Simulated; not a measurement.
Program: an electronic-structure code.

Input:

```yaml
crystal:
  periodic: [false, false, false]
  atoms:
    - { symbol: "N", position_ang: [-0.34315, -0.846463, -1.177375] }
    - { symbol: Si, position_ang: [0.57676, -0.484756, 0.219139] }
    - { symbol: O, position_ang: [1.286477, 1.005399, 0.134629] }
    - { symbol: C, position_ang: [0.235724, 1.086922, 1.103914] }
    - { symbol: Cl, position_ang: [-0.744724, 2.42462, 0.591696] }
    - { symbol: H, position_ang: [-0.981305, -0.325542, -1.7663] }
    - { symbol: H, position_ang: [-0.158591, -1.733691, -1.57561] }
    - { symbol: H, position_ang: [1.277482, -1.478202, 1.002181] }
    - { symbol: H, position_ang: [0.706543, 1.261488, 2.10536] }
basis:
  gaussian: { orbitals: def2-SVP }
hamiltonian:
  xc: hf
md:
  timestep: 0.5
  n_steps: 25
  ensemble: npt_langevin
  temperature: 300.0
  initial_velocities: maxwell_boltzmann
  seed: 685753
  masses: [{ species: H, mass: 2.014 }]
  pressure: 1.0
scf:
  lower_state_search: "off"
```

Launched with:

```bash
$ dft run input.yaml --threads 1 --pin off --max-ram 2048MiB --backend cpu --events-out ev --progress --plain --runs-dir out
```

Task: Does this input run?

Result: The input was rejected before any iteration.

```
Error: invalid value for `basis.gaussian`: such a run doesn't read md.pressure; remove what it names
```

Time and hardware: the run behind this (9 atoms in its input) lasted 0.04 s of wall time on one thread of Intel Xeon Platinum 8259CL (Skylake/Cascade Lake). The host was shared, and the program was a development build.
